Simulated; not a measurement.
C6H16ClNSn (`CC(C)(C)[NH][Sn]([CH3])([CH3])[Cl]`), charge 0, multiplicity 1.

Problem. Give a relaxed structure at PBE0-D4/def2-TZVP. (Estimate.)

Solution. The program gave:
Cartesian coordinates in Å:
```
C 1.244 -1.024 -1.005
C -0.273 -0.916 -1.057
C -0.720 -0.734 -2.506
C -0.894 -2.191 -0.485
N -0.697 0.266 -0.306
Sn 0.116 0.945 1.407
C -1.315 2.271 2.255
C 2.086 1.696 1.134
Cl 0.374 -0.823 2.968
H 1.589 -1.852 -1.627
H 1.712 -0.106 -1.371
H 1.592 -1.219 0.014
H -0.439 -1.595 -3.117
H -0.268 0.164 -2.933
H -1.807 -0.625 -2.561
H -0.594 -3.072 -1.058
H -0.591 -2.333 0.555
H -1.986 -2.129 -0.515
H -1.708 0.314 -0.275
H -2.252 1.737 2.418
H -1.489 3.114 1.585
H -0.948 2.641 3.212
H 2.368 2.295 2.000
H 2.121 2.313 0.236
H 2.780 0.863 1.032
```
This is one stationary point; other conformers may exist.

Wall time of a run on this molecule (25 atoms): PBE0-D4/def2-TZVP relaxation, 45 s. It ran on one NVIDIA H100 GPU, with 6 threads (processor not recorded). The GPU was shared, and the program was a development build.
